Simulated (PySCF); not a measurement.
## How the electrostatic solvation energy scales with the dielectric constant

System: C4H10MgO (SMILES C[C](C)(C)[Mg][OH]), singlet, at a GFN2-xTB geometry (such geometries of metal compounds can be far from the true shape). Level: PySCF with HF/6-31G. Sums are taken with unrounded values, so a last digit can differ.

IEF-PCM at a fixed geometry gives E(solvent) - E(gas) = -16.36 kcal/mol in water (ε = 78.3553). Other solvents: methanol (ε = 32.613), 2-propanol (ε = 19.264), toluene (ε = 2.3741).

Estimate the other solvents by scaling with f(ε) = (ε - 1)/(2ε + 1) (Onsager, for a dipole).

f = 0.4905 for water; each estimate is -16.36 × f(ε)/0.4905.
| solvent | f(ε) | estimate (kcal/mol) | IEF-PCM run (kcal/mol) |
|---|---|---|---|
| methanol | 0.4774 | -15.92 | -15.83 |
| 2-propanol | 0.4621 | -15.41 | -15.21 |
| toluene | 0.2390 | -7.97 | -7.21 |
The scaling leaves out higher multipoles, the cavity's shape and the solute's polarisation. Cavity and dispersion terms are in neither column.
